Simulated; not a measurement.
Q: All-electron atom: No6+ in [Rn] 5f10. All-electron calculation, scalar-relativistic Kohn-Sham, SCAN, spin-polarised, spherical densities, finite nucleus; open shells are filled with parallel spins first (spin-orbit coupling, left out, can overturn this in heavy ions); meta-GGA in the generalised Kohn-Sham scheme; Fermi nuclear charge, rms radius 5.9 fm (estimated from 0.836 A^(1/3) + 0.57 fm). Program: a radial shooting solver on a logarithmic mesh with Libxc functionals. Some entries of the table are withheld. Estimate them.

orbital  occ.  eigenvalue (eV)  r(max) (bohr)
1s down     1        -150181.2       0.006631
1s up       1        -150181.2       0.006631
2s up       1        -29375.86        0.04081
2s down     1        -29375.80        0.04081
2p up       3        -23397.82        0.03612
2p down     3        -23397.76        0.03612
3s up       1        -7737.924         0.1165
3s down     1        -7737.313         0.1165
3p up       3        -6111.706         0.1220
3p down     3        -6110.979         0.1220
3d up       5        -4917.896         0.1005
3d down     5        -4917.218         0.1005
4s up       1        -2159.641         0.2584
4s down     1        -2159.133         0.2584
4p up       3        -1629.491         0.2811
4p down     3        -1629.058         0.2812
4d up       5        -1172.366         0.2837
4d down     5        -1171.825         0.2837
4f up       7        -717.7186         0.2422
4f down     7        -716.8396         0.2423
5s up       1        -571.6399         0.5239
5s down     1        -568.7740         0.5233
5p up       3        -400.9659         0.5886
5p down     3        -397.4035         0.5874
5d up       5        -241.4693         0.6517
5d down     5        -237.7811         0.6503
6s up       1        -146.4804          1.075
6s down     1        -145.5976          1.075
6p up       3              (1)            (2)
6p down     3              (3)            (4)
5f up       7              (5)         0.7619
5f down     3              (6)         0.7664

A: 
(1) 6p up eigenvalue (eV): -102.7916
(2) 6p up r(max) (bohr): 1.277
(3) 6p down eigenvalue (eV): -102.0485
(4) 6p down r(max) (bohr): 1.284
(5) 5f up eigenvalue (eV): -93.7654
(6) 5f down eigenvalue (eV): -90.5389

Time and hardware: the run behind this took 0.33 s (wall time) on one thread (processor not recorded).
